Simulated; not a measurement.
The cluster Ge3C2 (the lowest singlet isomer of a short search), 5 atoms. Hardware: 4 threads of Intel Xeon on a shared host.

Correlated methods freeze 29 core orbitals; core or outer-core shells of Ge are correlated, in sets that lack core-valence functions.

(1) How many basis functions does each of these runs have, and roughly what does it cost? PBE-D4/def2-TZVP, charge 0 unrestricted singlet, energy, from earlier orbitals; PBE with 15 % exact exchange/def2-SVP, charge 0 quintet, energy, from earlier orbitals; PBE with 10 % exact exchange/def2-SVP, charge 0 singlet, energy, from earlier orbitals; PBE-D4/def2-SVP, charge 0 singlet, relaxation, 8 steps; PBE0-D4/def2-SVP, charge 0 singlet, energy, from earlier orbitals; r2SCAN-D4/def2-TZVP, charge 0 unrestricted singlet, energy, from earlier orbitals; PBE0-D4/def2-TZVP, charge 1 doublet at the geometry of the charge 0 singlet, energy; PBE with 40 % exact exchange/def2-SVP, charge 0 quintet, energy, from earlier orbitals; PBE-D4/def2-TZVPD, charge -1 doublet, energy, from earlier orbitals; r2SCAN-D4/def2-TZVPD, charge -1 doublet at the geometry of the charge 0 singlet, energy, from earlier orbitals; PBE with 40 % exact exchange/def2-SVP, charge 0 singlet, energy, from earlier orbitals; MP2/def2-TZVP, charge 0 triplet, energy, from earlier orbitals.

## Answers

(1) Other jobs shared the machine, so times can vary by a factor of up to 3. A dash marks memory too small to be measured apart from the calling script's.

```csv
run,functions,fitting or Cholesky vectors,wall time,peak host memory (GiB)
"PBE0-D4/def2-SVP, charge 0 singlet, energy, from earlier orbitals",124,1238,2.5 s,–
"PBE with 40 % exact exchange/def2-SVP, charge 0 singlet, energy, from earlier orbitals",124,1238,2.6 s,–
"PBE with 10 % exact exchange/def2-SVP, charge 0 singlet, energy, from earlier orbitals",124,1238,2.9 s,–
"PBE-D4/def2-TZVP, charge 0 unrestricted singlet, energy, from earlier orbitals",206,1434,4 s,–
"PBE with 15 % exact exchange/def2-SVP, charge 0 quintet, energy, from earlier orbitals",124,1238,4.7 s,–
"PBE-D4/def2-TZVPD, charge -1 doublet, energy, from earlier orbitals",236,1467,6 s,–
"PBE with 40 % exact exchange/def2-SVP, charge 0 quintet, energy, from earlier orbitals",124,1238,7 s,0.55
"PBE0-D4/def2-TZVP, charge 1 doublet at the geometry of the charge 0 singlet, energy",206,1563,8.5 s,1.1
"PBE-D4/def2-SVP, charge 0 singlet, relaxation, 8 steps",124,1369,12 s,–
"MP2/def2-TZVP, charge 0 triplet, energy, from earlier orbitals",206,1371,13 s,0.88
"r2SCAN-D4/def2-TZVPD, charge -1 doublet at the geometry of the charge 0 singlet, energy, from earlier orbitals",236,1467,15 s,0.55
"r2SCAN-D4/def2-TZVP, charge 0 unrestricted singlet, energy, from earlier orbitals",206,1434,38 s,0.75
```
